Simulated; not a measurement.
The nickel ion Ni2+, configuration [Ne] 3p6 3d8 4d2 (not the ground configuration). All-electron calculation, non-relativistic Kohn-Sham, LDA (Slater exchange, Perdew-Wang correlation), spin-unpolarised, spherical densities, point nucleus. Program: a radial shooting solver on a logarithmic mesh with Libxc functionals.

Normalised radial functions P(r) = r R(r), r in bohr:

```
   r/bohr * 2p, o 3p, + 3d (the largest magnitude, 2.09, reaches the edge; | marks zero, & curves that meet)
 0.006228                             &
 0.008175                             &
  0.01082                             &*
  0.01431                             +&
  0.01878                             +o*
  0.02485                             +o  *
  0.03289                             + o   *
  0.04317                             +  o     *
  0.05711                             +    o       *
  0.07557                             |+    o          *
  0.09919                             |+      o             *
   0.1312                             | +      o                *
   0.1723                             |   +  o                   *
   0.2279                             |   o +                 *
   0.3016                           o |        +        *
   0.3958                    o        |          *+
   0.5238              o              |    *        +
    0.693             o               | *           +
   0.9096                o            *           +
    1.204                     o       *        +
    1.592                          o  *    +
     2.09                            o*  +
    2.766                             &+
     3.63                             &
    4.803                             &
    6.355                             &
    8.342                             &
    11.04                             &
```

2p: eigenvalue -889.88 eV, 0 radial nodes, <r> = 0.217 bohr, 90 % of the charge inside 0.354 bohr. 3p: eigenvalue -115.87 eV, 1 radial node at r = 0.273 bohr, <r> = 0.760 bohr, 90 % of the charge inside 1.16 bohr. 3d: eigenvalue -52.683 eV, 0 radial nodes, <r> = 0.838 bohr, 90 % of the charge inside 1.39 bohr.

The calculation behind this needed 0.08 s on one thread (processor not recorded).
